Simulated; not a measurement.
All-electron atom: Cf II in [Rn] 5f9.5 6d1 7s0.5 (fractional occupations, a model configuration).

Method: scalar-relativistic Kohn-Sham, r2SCAN, spin-polarised, spherical densities, finite nucleus; open shells are filled with parallel spins first (spin-orbit coupling, left out, can overturn this in heavy ions); meta-GGA in the generalised Kohn-Sham scheme; Fermi nuclear charge, rms radius 5.84 fm (estimated from 0.836 A^(1/3) + 0.57 fm); computed with a radial shooting solver on a logarithmic mesh with Libxc functionals.

Energy parts (hartree):
total: -32916.6308
kinetic: 39792.8401
electron-nucleus: -84295.1312
Hartree: 12115.6340
exchange-correlation: -529.9737

Orbitals (lengths in bohr, moments of r in powers of bohr; r(90%) holds 90 % of the orbital's charge):
[
 {"orbital": "1s up", "occ.": "1", "eigenvalue (hartree)": "-4984.699", "r(90%)": "0.0231", "<r^2>": "0.0002180", "<r>": "0.01240"},
 {"orbital": "1s down", "occ.": "1", "eigenvalue (hartree)": "-4984.699", "r(90%)": "0.0231", "<r^2>": "0.0002180", "<r>": "0.01240"},
 {"orbital": "2s up", "occ.": "1", "eigenvalue (hartree)": "-957.0082", "r(90%)": "0.0815", "<r^2>": "0.003226", "<r>": "0.05198"},
 {"orbital": "2s down", "occ.": "1", "eigenvalue (hartree)": "-957.0075", "r(90%)": "0.0815", "<r^2>": "0.003226", "<r>": "0.05198"},
 {"orbital": "2p up", "occ.": "3", "eigenvalue (hartree)": "-776.3019", "r(90%)": "0.0809", "<r^2>": "0.002992", "<r>": "0.04935"},
 {"orbital": "2p down", "occ.": "3", "eigenvalue (hartree)": "-776.3011", "r(90%)": "0.0809", "<r^2>": "0.002992", "<r>": "0.04935"},
 {"orbital": "3s up", "occ.": "1", "eigenvalue (hartree)": "-247.2808", "r(90%)": "0.197", "<r^2>": "0.02067", "<r>": "0.1342"},
 {"orbital": "3s down", "occ.": "1", "eigenvalue (hartree)": "-247.2497", "r(90%)": "0.197", "<r^2>": "0.02067", "<r>": "0.1342"},
 {"orbital": "3p up", "occ.": "3", "eigenvalue (hartree)": "-197.7014", "r(90%)": "0.210", "<r^2>": "0.02277", "<r>": "0.1400"},
 {"orbital": "3p down", "occ.": "3", "eigenvalue (hartree)": "-197.6683", "r(90%)": "0.210", "<r^2>": "0.02277", "<r>": "0.1400"},
 {"orbital": "3d up", "occ.": "5", "eigenvalue (hartree)": "-158.6507", "r(90%)": "0.198", "<r^2>": "0.01910", "<r>": "0.1279"},
 {"orbital": "3d down", "occ.": "5", "eigenvalue (hartree)": "-158.6252", "r(90%)": "0.198", "<r^2>": "0.01910", "<r>": "0.1279"},
 {"orbital": "4s up", "occ.": "1", "eigenvalue (hartree)": "-65.81040", "r(90%)": "0.412", "<r^2>": "0.09405", "<r>": "0.2888"},
 {"orbital": "4s down", "occ.": "1", "eigenvalue (hartree)": "-65.79585", "r(90%)": "0.413", "<r^2>": "0.09409", "<r>": "0.2888"},
 {"orbital": "4p up", "occ.": "3", "eigenvalue (hartree)": "-49.60681", "r(90%)": "0.452", "<r^2>": "0.1116", "<r>": "0.3136"},
 {"orbital": "4p down", "occ.": "3", "eigenvalue (hartree)": "-49.59798", "r(90%)": "0.452", "<r^2>": "0.1116", "<r>": "0.3136"},
 {"orbital": "4d up", "occ.": "5", "eigenvalue (hartree)": "-34.66085", "r(90%)": "0.479", "<r^2>": "0.1210", "<r>": "0.3245"},
 {"orbital": "4d down", "occ.": "5", "eigenvalue (hartree)": "-34.64937", "r(90%)": "0.479", "<r^2>": "0.1210", "<r>": "0.3245"},
 {"orbital": "4f up", "occ.": "7", "eigenvalue (hartree)": "-19.38446", "r(90%)": "0.485", "<r^2>": "0.1160", "<r>": "0.3157"},
 {"orbital": "4f down", "occ.": "7", "eigenvalue (hartree)": "-19.35886", "r(90%)": "0.485", "<r^2>": "0.1159", "<r>": "0.3157"},
 {"orbital": "5s up", "occ.": "1", "eigenvalue (hartree)": "-15.28851", "r(90%)": "0.834", "<r^2>": "0.3915", "<r>": "0.5920"},
 {"orbital": "5s down", "occ.": "1", "eigenvalue (hartree)": "-15.20258", "r(90%)": "0.831", "<r^2>": "0.3895", "<r>": "0.5905"},
 {"orbital": "5p up", "occ.": "3", "eigenvalue (hartree)": "-10.17292", "r(90%)": "0.949", "<r^2>": "0.5016", "<r>": "0.6688"},
 {"orbital": "5p down", "occ.": "3", "eigenvalue (hartree)": "-10.05439", "r(90%)": "0.947", "<r^2>": "0.4989", "<r>": "0.6669"},
 {"orbital": "5d up", "occ.": "5", "eigenvalue (hartree)": "-5.10937", "r(90%)": "1.12", "<r^2>": "0.6794", "<r>": "0.7737"},
 {"orbital": "5d down", "occ.": "5", "eigenvalue (hartree)": "-4.96820", "r(90%)": "1.12", "<r^2>": "0.6773", "<r>": "0.7721"},
 {"orbital": "5f up", "occ.": "7", "eigenvalue (hartree)": "-0.49811", "r(90%)": "1.86", "<r^2>": "1.646", "<r>": "1.155"},
 {"orbital": "5f down", "occ.": "2.5", "eigenvalue (hartree)": "-0.36293", "r(90%)": "1.92", "<r^2>": "1.753", "<r>": "1.184"},
 {"orbital": "6s up", "occ.": "1", "eigenvalue (hartree)": "-2.44282", "r(90%)": "1.85", "<r^2>": "1.888", "<r>": "1.299"},
 {"orbital": "6s down", "occ.": "1", "eigenvalue (hartree)": "-2.33016", "r(90%)": "1.87", "<r^2>": "1.924", "<r>": "1.311"},
 {"orbital": "6p up", "occ.": "3", "eigenvalue (hartree)": "-1.22668", "r(90%)": "2.37", "<r^2>": "3.014", "<r>": "1.634"},
 {"orbital": "6p down", "occ.": "3", "eigenvalue (hartree)": "-1.14313", "r(90%)": "2.39", "<r^2>": "3.060", "<r>": "1.648"},
 {"orbital": "6d up", "occ.": "1", "eigenvalue (hartree)": "-0.26280", "r(90%)": "4.53", "<r^2>": "9.834", "<r>": "2.882"},
 {"orbital": "6d down", "occ.": "0", "eigenvalue (hartree)": "-0.19145", "r(90%)": "4.81", "<r^2>": "10.91", "<r>": "3.009"},
 {"orbital": "7s up", "occ.": "0.5", "eigenvalue (hartree)": "-0.36238", "r(90%)": "5.08", "<r^2>": "13.83", "<r>": "3.513"},
 {"orbital": "7s down", "occ.": "0", "eigenvalue (hartree)": "-0.28329", "r(90%)": "5.36", "<r^2>": "15.17", "<r>": "3.665"}
]

The highest occupied level is 6d up at -7.151 eV. The configuration is held as typed, so some empty levels lie below it. Summed over all electrons, <r^2> = 69.34 bohr^2, which gives a Langevin (diamagnetic) susceptibility term of -54.9 x 10^-6 cm^3/mol. The spin density at the nucleus is 127.3 e/bohr^3 (1s 0.8, 2s -2.2, 3s -30.1, 4s 40.1, 5s -115.1, 6s 86.0, 7s 147.7). The electron density at the nucleus is 1.149e+07 e/bohr^3 (large components only). The density falls to 0.001 e/bohr^3 at r = 4.39 bohr.

The calculation behind this took 0.48 s on one thread (processor not recorded).
